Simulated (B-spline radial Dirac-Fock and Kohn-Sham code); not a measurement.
X-ray scattering factor of C²⁺

System: carbon as C²⁺, [He] 2s2, inside a Watson sphere of charge -2 and radius 3 Å (a model of the Madelung potential; inside it an electron's potential energy is raised by 9.6 eV).

Model: Dirac-Fock densities. Program: a B-spline atomic structure program. f₀ is the Fourier transform of the spherical electron density, S the Waller-Hartree incoherent function, and s = sin θ/λ. The electron scattering factor follows from the Mott-Bethe formula f_e = 0.023934 Å⁻¹·(Z − f₀)/s².

```
s (Å⁻¹)     f₀      S  f_e (Å)
      0  4.000  0.000        –
   0.05  3.917  0.164   19.945
    0.1  3.686  0.583    5.539
   0.15  3.358  1.097    2.811
    0.2  2.992  1.559    1.800
   0.25  2.641  1.899    1.286
    0.3  2.338  2.122    0.974
   0.35  2.095  2.266    0.763
    0.4  1.910  2.369    0.612
   0.45  1.773  2.457    0.500
    0.5  1.672  2.541    0.414
    0.6  1.532  2.712    0.297
    0.7  1.429  2.885    0.223
    0.8  1.332  3.050    0.175
    0.9  1.233  3.203    0.141
      1  1.131  3.339    0.117
    1.1  1.030  3.459    0.098
    1.2  0.932  3.560    0.084
    1.4  0.752  3.716    0.064
    1.6  0.601  3.819    0.050
    1.8  0.479  3.885    0.041
      2  0.382  3.927    0.034
    2.5  0.220  3.976    0.022
      3  0.132  3.991    0.016
    3.5  0.083  3.997    0.012
      4  0.054  3.999    0.009
      5  0.025  4.000    0.006
      6  0.013  4.000    0.004
```

f₀ starts at the number of electrons, 4, and has fallen to half at s ≈ 0.38 Å⁻¹. The sum of ⟨r²⟩ over the electrons is 4.617 bohr². For an ion f_e diverges as s goes to zero, because of the net charge.

Values without a named source are computed, but for edge energies of neutral atoms, which are taken from tables.
